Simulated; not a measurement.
Calculated with an electronic-structure code (gas phase, PBE0-D4/def2-TZVP geometries, no zero-point term in ΔE). CCSD(T)/CBS is the MP2 limit (def2-TZVPP, def2-QZVPP) plus CCSD(T) − MP2 in def2-TZVPP, frozen cores. DFT in def2-TZVPP. B3LYP here is the variant with VWN-RPA as its local correlation; programs differ in this. For Ga outer-core shells are correlated without core-valence functions, which leaves a few kJ/mol of doubt a bond. Scalar relativity is left out up to krypton. One conformer a species, not always the lowest.

`[NH2][GaH][CH2][SiH3]` + `O=C[SiH2]O[SiH3]` → `[NH2][GaH][SiH2]C=O` + `[SiH3]CO[SiH3]`  (redistribution)

`[NH2][GaH][CH2][SiH3]`:

```xyz
12

N    -0.682    1.036   -1.861
Ga    0.525   -0.224   -1.359
C     1.025   -0.249    0.544
Si   -0.440   -0.426    1.681
H    -1.023    1.147   -2.801
H    -1.119    1.683   -1.226
H     1.059   -1.184   -2.471
H     1.529    0.697    0.773
H     1.742   -1.055    0.724
H    -1.203   -1.667    1.368
H    -1.365    0.729    1.510
H    -0.048   -0.486    3.117
```

`O=C[SiH2]O[SiH3]`:

Z-matrix (Å, degrees):
```
Si
C 1 1.920
O 1 1.620 2 107.1
H 1 1.486 2 108.9 3 120.4
H 1 1.486 2 108.8 3 -120.4
O 2 1.208 1 119.2 3 -0.1
H 2 1.116 1 121.5 3 180.0
Si 3 1.648 1 143.9 2 -0.5
H 8 1.485 3 106.2 1 -179.4
H 8 1.482 3 110.7 1 62.1
H 8 1.482 3 110.7 1 -61.0
```

`[NH2][GaH][SiH2]C=O`:

```xyz
11

N    -0.512   -1.299   -2.025
Ga   -1.107   -0.052   -0.849
Si    0.591    1.070    0.443
C     0.699    0.196    2.159
O     0.067    0.549    3.121
H     0.459   -1.500   -2.193
H    -1.116   -1.849   -2.614
H    -2.655    0.144   -0.754
H     1.929    0.937   -0.201
H     0.286    2.506    0.677
H     1.360   -0.701    2.236
```

`[SiH3]CO[SiH3]`:

```xyz
12

Si    1.686   -1.250    0.384
C    -0.065   -0.542    0.318
O    -0.034    0.691   -0.387
Si   -1.404    1.573   -0.620
H     2.190   -1.485   -0.993
H     1.650   -2.542    1.123
H     2.588   -0.304    1.088
H    -0.737   -1.259   -0.174
H    -0.447   -0.401    1.339
H    -2.412    0.783   -1.382
H    -1.005    2.779   -1.381
H    -2.009    1.955    0.686
```

```
             level  ΔE (kJ/mol)  difference from CCSD(T)/CBS
         r2SCAN-D4        195.3                        -15.3
           ωB97X-V        198.5                        -12.1
           ωB97M-V        204.5                         -6.1
            B2PLYP        200.7                         -9.9
               PBE        166.6                        -44.0
            r2SCAN        194.5                        -16.1
              PBE0        183.0                        -27.6
             B3LYP        186.7                        -23.9
     HF/def2-TZVPP        215.6                          5.0
    MP2/def2-TZVPP        221.3                         10.7
   CCSD/def2-TZVPP        209.1                         -1.5
CCSD(T)/def2-TZVPP        206.4                         -4.2
     HF/def2-QZVPP        217.2                          6.6
SCS-MP2/def2-QZVPP        219.6                          9.0
     MP2/CBS(def2)        225.5                         14.9
    CCSD/CBS(def2)        213.3                          2.7
       CCSD(T)/CBS        210.6                            0
```

Largest T1 diagnostic among the species: 0.016.

From PBE to PBE0 (25 % exact exchange), in def2-TZVPP and without D4, ΔE moves by +16.3 kJ/mol. The D4 term adds +6.5 kJ/mol with B3LYP and +3.4 kJ/mol with PBE0; it sums over pairs of atoms, weighted by their polarisabilities, and B3LYP, whose exchange is more repulsive, gets the larger term.

CCSD(T)/CBS has its own doubt, a few kJ/mol and more with outer-core shells, so smaller differences from it don't rank the levels.

Wall times of runs on species here (11 to 12 atoms): PBE0-D4/def2-TZVPP single point (4 runs), 2.5 to 6 s each; wB97X-V/def2-TZVPP single point (4 runs), 7 to 10 s each; B97M-V/def2-TZVPP single point (2 runs), 8 to 13 s each; MP2/def2-QZVPP single point (4 runs), 19 to 40 s each; PBE0-D4/def2-TZVP relaxation (4 runs), 16 s to 2.9 min each; CCSD(T)/def2-TZVPP single point (4 runs), 1.7 to 5.2 min each. They ran on 4 threads of Arm Neoverse V1 or Arm Neoverse V2. The hosts were shared, so the times are rough. The program was a development build.
